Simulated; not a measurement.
Task: Coulomb parameter of the 5d shell of the platinum ion Pt2+ in the model configuration [Xe] 4f14 5d6 6p2, as a second difference U = [E(n + 0.5) + E(n - 0.5) - 2 E(n)] / (0.5)^2 with all orbitals relaxed. "Bare": the charge of the atom changes with n. "Screened": the 6p shell takes up the change at fixed total charge, which measures U(5d,5d) + U(6p,6p) - 2 U(5d,6p). Calculated with a radial shooting solver on a logarithmic mesh with Libxc functionals: scalar-relativistic Kohn-Sham, BLYP, spin-unpolarised, spherical densities, finite nucleus; Fermi nuclear charge, rms radius 5.427 fm. Estimate both.

Result: U(bare) = 12.664 eV, U(screened by 6p) = 2.529 eV, against the Slater integral F0(5d,5d) = 16.752 eV with frozen orbitals.

Cost: 5 timed runs behind this took 0.16 s of wall time each, on one thread (processor not recorded).
